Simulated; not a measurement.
Reactions of BFH5NSi, SMILES `BN[SiH2]F`.

Isolated molecules relaxed with PBE0-D4/def2-TZVP; ΔE leaves out vibrations. CCSD(T)/CBS adds triple-zeta CCSD(T) − MP2 to the extrapolated MP2 energy (def2 sets, frozen cores). This one scheme is used for every species, atoms too. Open shells (•) are unrestricted, without spin–orbit coupling. Spin–orbit coupling would lower the free atoms: a little for B, F, Si. Each species was taken in one conformer, which may not be the lowest.

(1) Order these by ΔE at CCSD(T)/CBS, lowest first. (Best estimate.)
A. `BN[SiH2]F` + `NCCN` → `BNCCN` + `N[SiH2]F`
B. `BN[SiH2]F` + `[CH3][AlH][O][SiH3]` → `B[O][AlH][CH3]` + `F[SiH2]N[SiH3]`
C. `BN[SiH2]F` + CH₃NH₂ → `BN[SiH2]NC` + H–F
D. `BN[SiH2]F` + CH₄ → `BN[SiH2]C` + H–F
E. `BN[SiH2]F` → B• + F• + 5 H• + N• + Si•
F. `BN[SiH2]F` → `B[NH]`• + `F[SiH2]`•
G. `BN[SiH2]F` + `O[SiH](F)F` → `F[SiH2]O[SiH](F)F` + `BN`
H. `BN[SiH2]F` + H₂ → `BN[SiH3]` + H–F

Largest T1 diagnostic: 0.030, for `B[NH]`•, so its coupled-cluster energy is less sure.

Answers

(1) G (-0.71 eV), A (-0.32 eV), B (+0.47 eV), C (+0.85 eV), H (+1.33 eV), D (+1.55 eV), F (+5.34 eV), E (+33.99 eV).

Wall times of runs on species here: PBE0-D4/def2-TZVP vibrational analysis (17 runs), 0.15 s to 3.8 min each. They ran on 2 to 4 threads of various AMD EPYC and Arm Neoverse processors (where recorded), plus one NVIDIA H100 GPU for one of the runs. Some shared hosts and GPUs; development build.
